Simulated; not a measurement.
Q: Charge is removed step by step from the 7s1/2 level of Rf+, starting from [Rn] 5f14 6d1 7s2. Level of theory: Dirac Kohn-Sham, BLYP, spin-unpolarised, spherical densities, finite nucleus; open shells fill j = l - 1/2 first; Fermi nuclear charge, rms radius 5.95 fm (estimated from 0.836 A^(1/3) + 0.57 fm) (a radial shooting solver on a logarithmic mesh with Libxc functionals). At the starting occupation the eigenvalue is -12.306 eV. Estimate the energy to remove one whole electron from this level, the eigenvalue at the end, and how far E(n) bends from a straight line.

A: Delta-SCF 15.827 eV; final eigenvalue -19.445 eV; the deviation from the straight line is -0.893 eV at 0.5 electron removed, the largest on the grid computed. Slater's transition state (half an electron removed) gives 15.803 eV. Integrating minus the eigenvalue over the occupation (Janak's theorem) gives 15.827 eV. The mean slope of the eigenvalue, de/dn, is 7.14 eV per electron.

Run times: 11 timed runs behind this took 0.2 s of wall time each, on one thread (processor not recorded).
